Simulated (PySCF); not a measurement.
A mixed set of molecules. The calculation used PySCF, TDDFT wB97X-D/def2-SVPD, vertical, gas phase, core orbitals frozen in the response. Geometries: PBE0-D3(BJ)/def2-SVP; one conformer of each isolated species. Triplets are in the Tamm–Dancoff approximation.

Question: Rank by computed HOMO energy, highest first.
A. `CC(C#N)C#N`
B. `N=C=S`
C. `C[N+]#[C-]->[Cu][SiH3]`
D. `C(C(=C)N=C)#N`
E. `CO[SiH2]OCS(C)(=O)=O`

Answer: C (-7.68 eV), B (-9.45 eV), D (-9.85 eV), E (-10.03 eV), A (-11.88 eV).

| SMILES | HOMO (eV) | T1 (eV) | f (S1) | S1 (eV) | α (au) | S1 mainly |
| --- | --- | --- | --- | --- | --- | --- |
| C[N+]#[C-]->[Cu][SiH3] | -7.68 | 3.70 | 0.045 | 4.07 | 94.6 | H→L/L+1 (≥89%) |
| N=C=S | -9.45 | 4.28 | 0.000 | 4.56 | 41.0 | H→L (97%) |
| C=NC(=C)C#N | -9.85 | 3.27 | 0.000 | 4.52 | 62.8 | H-1→L (91%) |
| CO[SiH2]OCS(C)(=O)=O | -10.03 | 7.32 | 0.002 | 7.61 | 95.6 | H→L+1 (47%) |
| CC(C#N)C#N | -11.88 | 6.34 | 0.002 | 7.53 | 54.0 | H→L+1 (44%) |

H and L stand for HOMO and LUMO. A slash joins orbitals within 0.01 eV of each other, whose weights are summed (≥ marks a lower bound).

- `C[N+]#[C-]->[Cu][SiH3]`: for S1 the Löwdin share of copper is 30% in HOMO and 31% in LUMO.
- `N=C=S`: Löwdin shares by element: HOMO sulfur 58%, nitrogen 21%, carbon 19%; LUMO sulfur 33%, carbon 32%, nitrogen 25%, hydrogen 9%.
- `C=NC(=C)C#N`: Löwdin shares by element: HOMO carbon 65% or more, nitrogen 12% or more (atoms not listed hold the other 23%); LUMO carbon 66% or more, nitrogen 11% or more (atoms not listed hold the other 24%).
- `CO[SiH2]OCS(C)(=O)=O`: Löwdin shares by element: HOMO oxygen 57% or more, carbon 12% or more (atoms not listed hold the other 32%); LUMO sulfur 21%, silicon 12%, carbon 8% or more, oxygen 8% or more (atoms not listed hold the other 51%).
- `CC(C#N)C#N`: Löwdin shares by element: HOMO nitrogen 46%, carbon 32% or more (atoms not listed hold the other 21%); LUMO carbon 42% or more, nitrogen 14% or more (atoms not listed hold the other 44%).

Cost: 5 timed runs behind this (TDDFT wB97X-D/def2-SVPD; inputs of 4 to 19 atoms) needed 6.7 s to 7.5 min of wall time each (median 73 s), on one thread of various AMD EPYC, Arm Neoverse and Intel Xeon processors (where recorded). Some hosts were shared, so the times are rough.
